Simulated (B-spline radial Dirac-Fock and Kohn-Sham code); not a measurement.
**How core holes in Md³⁺ decay**

System: mendelevium as Md³⁺, configuration [Rn] 5f10 6d2 (not the ground configuration).

Model: independent-particle rates on relativistic LDA orbitals of the hole state (multipoles up to L = 3, Coulomb Auger matrix elements, transition energies from Dirac-Fock). Program: a radial B-spline solver.

Partial widths are in eV. Coster-Kronig decay leaves a hole in the same principal shell; its rates are the weakest part of the model, often 1.5 to 2.5 times too large and more for N holes. Holes without an open Auger channel, or with an unreliable SCF state, are not listed.

```
 hole  radiative  Auger  Coster-Kronig  total  fluorescence yield  lifetime (fs)
   1s        132   2.47              0    134               0.982        0.00491
   2s       4.01   2.38           11.3   17.7               0.227         0.0372
2p1/2       6.76   3.17           2.65   12.6               0.538         0.0523
2p3/2       5.53   5.12              0   10.6               0.520         0.0618
   3s      0.210   1.89           18.1   20.2              0.0104         0.0326
3p1/2      0.218   1.98           13.8   16.0              0.0136         0.0411
3p3/2      0.247   3.00           9.03   12.3              0.0201         0.0536
3d3/2      0.339   4.14          0.469   4.95              0.0684          0.133
3d5/2      0.309   4.48              0   4.79              0.0645          0.137
   4s     0.0149  0.628           12.1   12.7             0.00117         0.0517
4p1/2     0.0175  0.676           11.2   11.9             0.00146         0.0552
4p3/2     0.0118  0.789           8.92   9.72             0.00121         0.0677
4d3/2    0.00808  0.938           5.37   6.31             0.00128          0.104
4d5/2    0.00625   1.07           5.02   6.10             0.00102          0.108
4f5/2   0.000296  0.778              0  0.778            0.000381          0.846
4f7/2   0.000261  0.878              0  0.878                   ?              ?
```

Question: What are the fluorescence yield and the lifetime of the 4f7/2 hole?

Answer: The yield is the radiative width over the total, 0.000297, and the lifetime is ħ/Γ = 0.750 fs.

Values without a named source are computed, but for edge energies of neutral atoms, which are taken from tables.
